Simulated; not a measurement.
Results of a calculation; reference values are marked as such.
Lr2+, 101 electrons, occupied as [Rn] 5f13 7s1 7p1 (not the ground configuration).

Code: a radial shooting solver on a logarithmic mesh with Libxc functionals. Model: scalar-relativistic Kohn-Sham, PBE, spin-polarised, spherical densities, point nucleus; open shells are filled with parallel spins first (spin-orbit coupling, left out, can overturn this in heavy ions).

Energy parts (eV):
total: -1021728.22
kinetic: 1280310.05
electron-nucleus: -2656917.69
Hartree: 370710.65
exchange-correlation: -15831.23

Orbitals (lengths in bohr, moments of r in powers of bohr):
orbital,occ.,eigenvalue (eV),<r>
1s up,1,-154377.4,0.01138
1s down,1,-154377.4,0.01138
2s up,1,-30226.73,0.04776
2s down,1,-30226.71,0.04776
2p up,3,-23853.45,0.04634
2p down,3,-23853.43,0.04634
3s up,1,-7914.435,0.1238
3s down,1,-7914.255,0.1238
3p up,3,-6191.970,0.1312
3p down,3,-6191.775,0.1312
3d up,5,-4973.792,0.1202
3d down,5,-4973.634,0.1202
4s up,1,-2163.021,0.2653
4s down,1,-2162.895,0.2653
4p up,3,-1604.379,0.2917
4p down,3,-1604.272,0.2917
4d up,5,-1140.043,0.3012
4d down,5,-1139.923,0.3012
4f up,7,-679.7103,0.2897
4f down,7,-679.5294,0.2897
5s up,1,-526.8047,0.5342
5s down,1,-526.2932,0.5341
5p up,3,-346.3210,0.6100
5p down,3,-345.6851,0.6098
5d up,5,-184.8156,0.7005
5d down,5,-184.0956,0.7003
6s up,1,-95.9926,1.156
6s down,1,-95.3167,1.156
6p up,3,-53.1281,1.458
6p down,3,-52.4784,1.454
5f up,7,-37.4736,0.9564
5f down,6,-36.7263,0.9561
7s up,1,-21.7857,2.833
7s down,0,-20.2787,2.782
7p up,1,-14.1019,3.670

The highest occupied level is 7p up at -14.102 eV. The configuration is held as typed, so some empty levels lie below it. The density falls to 0.001 e/bohr^3 at r = 4.62 bohr. Spin moment in Bohr magnetons: 3. Summed over all electrons, <r^2> = 67.60 bohr^2, which gives a Langevin (diamagnetic) susceptibility term of -53.5 x 10^-6 cm^3/mol.

Timing: the run behind this took 0.52 s of wall time on one thread (processor not recorded).
